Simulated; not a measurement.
Spin states of W(O)2F ([O]=[W](=[O])[F]). Each multiplicity (2, 4) was relaxed separately from this start (or a copy with other small noise):

```xyz
4

W      0.0678     0.1223     0.1072
O      1.5472    -0.3615    -0.5233
O     -0.5493    -0.7148     1.4133
F     -1.0657     0.9541    -0.9973
```

Charge 0. Energies are electronic, without zero-point terms. Only these multiplicities were tried. The multiplicity alone is fixed; the spatial state is the one that the search reached.

**Question.** Which multiplicity is lowest with PBE0/def2-TZVP with def2 ECPs (unrestricted), and by how much?

**Answer.** Doublet < quartet. The doublet lies lowest; the quartet follows 70.2 kcal/mol above it.

```tsv
state	ΔE (kcal/mol)	<S²>	point group	bonding	Hessian
doublet	0.0	0.76	Cs	same bonds, pyramidal, angles summing to 350°	minimum
quartet	70.2	3.76	Cs	same bonds, trigonal planar	minimum
```

- doublet: distances W1–O2 1.699 Å, W1–O3 1.699 Å, W1–F4 1.867 Å; angles at W1 110, 120, 120°.
- quartet: distances W1–O2 1.684 Å, W1–O3 1.943 Å, W1–F4 1.885 Å; angles at W1 115, 119, 126°.

Spin–orbit coupling is left out, which matters for heavy atoms.
